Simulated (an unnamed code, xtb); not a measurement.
One start relaxed at several levels (xtb for GFN2-xTB, else the unnamed code in def2-TZVPD; the unnamed code runs restricted): [H6NSi2]− (intended: bonds 6 H–Si, 2 N–Si), bond Si1-H6 stretched by 0.5 A.

```xyz
9

Si     0.0786     1.0769    -1.1008
N     -0.0167    -0.4753    -0.5013
Si    -0.1509    -1.2207     0.9834
H      0.4917     1.0078    -2.5344
H     -1.1865     1.8905    -1.1181
H      1.3713     2.3711    -0.2881
H      1.0136    -1.0942     1.9265
H     -0.2923    -2.6893     0.7605
H     -1.3091    -0.8669     1.8723
```
Charge -1, spin multiplicity 1.

Bonds are judged by distance (1.2 times the sum of covalent radii, 1.32 for bridging hydrogen, 1.5 where pieces are held stiffly; atoms across a flat four-ring of two O, N, S or halogen bridges, and doubly bridged s-block atoms, are not joined).

```tsv
level	first stationary point	lowering from it (kcal/mol)	final structure	point group	N–Si bonds (Å)	Si–H bonds (Å)	lowest mode (cm⁻¹)	rough cost (core-s, shared machine)
GFN2-xTB	minimum	0.0	same bonds	C2v	1.666	1.492 to 1.503	54	-
PBE	minimum	0.0	same bonds	Cs	1.662	1.522 to 1.532	52	100
PBE0	minimum	0.0	same bonds	Cs	[?]	[?]	42	200
```

**Question.** Estimate the withheld PBE0 entries.

**Answer.** 
- PBE0, N–Si bonds (Å): 1.643
- PBE0, Si–H bonds (Å): 1.513 to 1.521
